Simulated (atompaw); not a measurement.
# Logarithmic derivatives: californium (Cf), PAW (atompaw)

```
Element                 : Cf
Generator               : atompaw 4.2.0.5
Type                    : PAW
Functional              : PBE
Relativity              : scalar-relativistic
Frozen core             : [Xe] 4f14 5d10
Valence charge          : 20
Reference configuration : 5f10 6s2 6p6 6d0 7s2 7p0
Partial waves           : 6s (bound): rc 2.00 bohr; 7s (bound): rc 2.35 bohr; 6p (bound): rc 1.85 bohr; 7p (bound, empty): rc 3.00 bohr; 6d (bound, empty): rc 3.00 bohr; 6d channel at 2.55 Ry: rc 3.00 bohr; 5f (bound): rc 1.10 bohr; 5f channel at 1.35 Ry: rc 1.10 bohr
Local potential         : bessel scheme, radius 2.20 bohr
Core correction         : smooth core density matched at 2.75 bohr
Augmentation charge     : sinc compensation charge, radius 2.80 bohr; PAW radius 3.00 bohr; waves and projectors: custom polynom vanderbiltortho
```

The phase is arctan(r·u′/u) with u = r·R(r), unwrapped; energies in Ry, scanned from -6 to 5 Ry. A pole is an energy at which the radial function vanishes at the test radius. The pseudo phase is shifted by a multiple of π to meet the all-electron one at the reference energy, and phase errors are pseudo minus all-electron; the curves can meet again beyond the range given. Levels narrower than the energy grid can be missing from the lists of poles.

```tsv
channel	radius (bohr)	reference energy (Ry)	poles, all-electron	poles, pseudo	unbroken range about the reference energy with phases within 0.05 rad	phase error 1 Ry above the reference energy (rad)
s	3.01	-0.29	-4.11, 2.03	-4.11, 2.00	below 4.3	-0.001
p	3.01	-0.06	-1.62, 3.88	-1.62, 3.71	the whole range	-0.008
d	3.01	-0.06	0.91	0.91	the whole range	+0.001
f	3.01	-0.30	-0.24, 3.85	-0.24, 3.87	the whole range	+0.000
```

Phases in the s channel:

```csv
E (Ry),all-electron,pseudo
-6.00,1.422,1.422
-5.76,1.418,1.418
-5.52,1.413,1.413
-5.28,1.408,1.408
-5.04,1.402,1.402
-4.80,1.394,1.394
-4.56,1.381,1.381
-4.32,1.346,1.345
-4.08,-1.651,-1.651
-3.84,-1.734,-1.734
-3.60,-1.752,-1.752
-3.36,-1.765,-1.765
-3.12,-1.778,-1.778
-2.88,-1.790,-1.790
-2.64,-1.805,-1.805
-2.40,-1.821,-1.821
-2.16,-1.841,-1.841
-1.92,-1.865,-1.865
-1.68,-1.896,-1.896
-1.44,-1.936,-1.936
-1.20,-1.992,-1.992
-0.96,-2.075,-2.075
-0.72,-2.208,-2.208
-0.48,-2.447,-2.447
-0.24,-2.905,-2.905
0.00,-3.566,-3.566
0.24,-4.051,-4.051
0.48,-4.305,-4.305
0.72,-4.446,-4.446
0.96,-4.533,-4.534
1.20,-4.593,-4.594
1.44,-4.637,-4.639
1.68,-4.672,-4.674
1.92,-4.701,-4.703
2.16,-4.726,-4.729
2.40,-4.749,-4.752
2.64,-4.770,-4.774
2.88,-4.791,-4.797
3.12,-4.813,-4.820
3.36,-4.836,-4.846
3.60,-4.862,-4.877
3.84,-4.893,-4.914
4.08,-4.930,-4.963
4.32,-4.979,-5.033
4.56,-5.048,-5.146
4.80,-5.154,-5.357
```

Time and hardware: the atompaw run behind this needed 8.8 s (wall time) on one thread (processor not recorded).
